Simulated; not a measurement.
Calculated with an electronic-structure code (gas phase, PBE0-D4/def2-TZVP geometries, no zero-point term in ΔE). CCSD(T)/CBS is the MP2 limit (def2-TZVPP, def2-QZVPP) plus CCSD(T) − MP2 in def2-TZVPP, frozen cores. Functionals use def2-TZVPP. For Ge outer-core shells are correlated without core-valence functions, which leaves a few kJ/mol of doubt a bond. Scalar relativity is left out up to krypton. One conformer a species, not always the lowest.

Consider the isomerisation: `[CH3][GeH2][SiH2]N` → `C[SiH2][NH][GeH3]`.

`[CH3][GeH2][SiH2]N`:

Z-matrix (Å, degrees):
```
C
Ge 1 1.964
H 1 1.091 2 110.2
H 1 1.091 2 110.3 3 -119.9
H 1 1.091 2 110.5 3 120.0
Si 2 2.392 1 111.1 3 57.8
H 2 1.546 1 108.4 3 -63.2
H 2 1.545 1 109.0 3 -179.2
N 6 1.728 2 115.4 1 -57.9
H 6 1.489 2 108.4 1 61.6
H 6 1.489 2 108.9 1 -179.6
H 9 1.008 6 119.4 2 -65.6
H 9 1.008 6 119.0 2 74.9
```

`C[SiH2][NH][GeH3]`:

```xyz
13

C     1.841    0.867    1.053
Si    0.102    0.898    0.375
N    -0.156   -0.362   -0.770
Ge   -1.653   -1.413   -0.951
H     1.985    1.674    1.777
H     2.051   -0.084    1.548
H     2.574    1.005    0.254
H    -0.141    2.258   -0.197
H    -0.898    0.679    1.456
H     0.466   -0.396   -1.565
H    -2.258   -1.582    0.449
H    -1.217   -2.768   -1.536
H    -2.696   -0.777   -1.894
```

Q: Is it downhill or uphill in electronic energy at CCSD(T)/CBS, and by how much? (Estimate.)

A: Computed: Downhill: ΔE = -16.0 kJ/mol.

Q: What do these levels give: LDA (SPW92), PBE-D4, PBE0-D4, BHLYP-D4, PBE-QIDH, PBE, r2SCAN, CAM-B3LYP, CCSD(T)/def2-TZVPP, MP2/def2-QZVPP, MP2/CBS(def2), CCSD/CBS(def2)? (An estimate is asked.)

A: the program gave: LDA (SPW92) -5.8, PBE-D4 -1.7, PBE0-D4 -7.2, BHLYP-D4 -21.5, PBE-QIDH -16.2, PBE -0.7, r2SCAN -11.7, CAM-B3LYP -19.9, CCSD(T)/def2-TZVPP -18.9, MP2/def2-QZVPP -20.7, MP2/CBS(def2) -18.9, CCSD/CBS(def2) -17.1 kJ/mol.

Largest T1 diagnostic among the species: 0.011.

From PBE to PBE0 (25 % exact exchange), in def2-TZVPP and without D4, ΔE moves by −5.9 kJ/mol. In def2-TZVPP, CCSD(T) changes the Hartree–Fock value by +13.9 kJ/mol (the triples alone add +1.1 kJ/mol) and MP2 changes it by +11.1 kJ/mol. At CCSD(T), def2-SVP lies −13.8 kJ/mol from the extrapolated value and def2-TZVPP −2.9 kJ/mol.

Wall times of runs on species here (13 atoms): PBE-D4/def2-TZVPP single point (2 runs), 2.9 to 3 s each; PBE0-D4/def2-TZVPP single point (2 runs), 3.7 to 3.8 s each; CCSD(T)/def2-SVP single point (2 runs), 8 to 8.5 s each; MP2/def2-QZVPP single point (2 runs), 28 to 29 s each; PBE0-D4/def2-TZVP vibrational analysis (2 runs), 2.9 to 3.4 min each; CCSD(T)/def2-TZVPP single point (2 runs), 3 to 4.4 min each. They ran on 4 threads of Arm Neoverse V2 or Intel Xeon Platinum 8259CL. The hosts were shared, and the program was a development build.
